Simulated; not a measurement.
Reaction (formal exchange of groups at the Al–C bond): `N=[CH][AlH][F]` + `COCCOC` → `CO[CH2][AlH][F]` + `COCC=N`

Computed with an electronic-structure code on PBE0-D4/def2-TZVP structures; ΔE is electronic, products minus reactants. CCSD(T)/CBS is the MP2 limit (def2-TZVPP, def2-QZVPP) plus CCSD(T) − MP2 in def2-TZVPP, frozen cores. Functionals use def2-TZVPP. B3LYP here is the variant with VWN-RPA as its local correlation; programs differ in this. One conformer a species, not always the lowest.

Task: Is it downhill or uphill in electronic energy at CCSD(T)/CBS, and by how much? (An estimate is asked.)

Result: the program gave: Uphill: ΔE = +1.6 kcal/mol.

Task: What do these levels give: ωB97M-V, r2SCAN, B3LYP, MP2/def2-TZVPP, SCS-MP2/def2-TZVPP, HF/def2-QZVPP? (Best estimate.)

Result: the program gave: ωB97M-V 1.0, r2SCAN 0.2, B3LYP 1.0, MP2/def2-TZVPP 1.4, SCS-MP2/def2-TZVPP 1.9, HF/def2-QZVPP 2.8 kcal/mol.

Largest T1 diagnostic among the species: 0.013.

In def2-TZVPP, CCSD(T) changes the Hartree–Fock value by −1.0 kcal/mol (the triples alone add −0.2 kcal/mol) and MP2 changes it by −1.4 kcal/mol.

Wall-clock times of runs on species here: PBE0-D4/def2-TZVP vibrational analysis (2 runs), 2.2 to 2.8 min each. They ran on 2 threads of AMD EPYC 7R13 or Intel Xeon at 2.5 GHz, plus one NVIDIA H100 GPU for one of the runs. Shared hosts and GPUs; development build.
